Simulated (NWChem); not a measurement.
```json
[
 {"": "A", "SMILES": "[SiH3]N([SiH3])[SiH3]", "formula": "Si3NH9", "geometry optimised at": "PBE0/def2-SVP"},
 {"": "B", "SMILES": "FC=C(Cl)Cl", "formula": "C2HCl2F", "geometry optimised at": "B3LYP/6-31G* (spherical d)"},
 {"": "C", "SMILES": "[NH2][Pb][OH]", "formula": "PbNH3O, singlet", "geometry optimised at": "PBE0/def2-SVP"},
 {"": "D", "SMILES": "[SnH4]", "formula": "SnH4", "geometry optimised at": "PBE0/def2-SVP"}
]
```

Problem. Rank by static isotropic polarisability, lowest first, as NWChem gives it at PBE0/def2-SVPD; def2 core potentials past Kr. Flexible species stand in one conformer each, which need not be the lowest.

Solution. D (44.9 bohr³), B (54.3 bohr³), C (57.5 bohr³), A (89.0 bohr³)
